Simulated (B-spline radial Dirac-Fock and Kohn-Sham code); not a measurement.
Ac¹⁶⁺: scattering cross sections and density moments

System: the Ac¹⁶⁺ ion in the configuration 1s2 2s2 2p6 3s2 3p6 3d10 4s2 4p6 4d10 4f14 5s2 5p6 5d5.

These are calculated numbers from a radial finite-basis atomic code; the model is configuration-average Dirac-Fock orbitals.

| Quantity | Value |
| --- | --- |
| Sum of ⟨r⟩ | 25.35 bohr |
| Sum of ⟨r²⟩ | 14.84 bohr² |
| Sum of ⟨1/r⟩ | 730.15 per bohr |
| Langevin diamagnetic susceptibility | -11.8 × 10⁻⁶ cm³/mol |
| Lamb shielding (α²/3)Σ⟨1/r⟩ | 12960 ppm |

Coherent scattering is the Thomson cross section weighted by f₀², without anomalous dispersion; incoherent scattering is Klein-Nishina weighted by S. The Lamb formula is the non-relativistic shielding expression. Electron correlation is left out. A dash stands where the photon energy is too low for the impulse approximation behind that column.

```
hν (keV)  coherent (b)  incoherent (b)  incoherent per electron (b)
       1          3511               –                            –
       2          3413               –                            –
  8.0478          2245           6.963                       0.0954
 17.4793          1113           14.93                        0.204
      20         949.5           16.45                        0.225
      30         563.2           21.09                        0.289
      50         273.4           26.09                        0.357
     200         26.77           26.79                        0.367
```

Incoherent scattering overtakes coherent scattering between 50 and 200 keV.
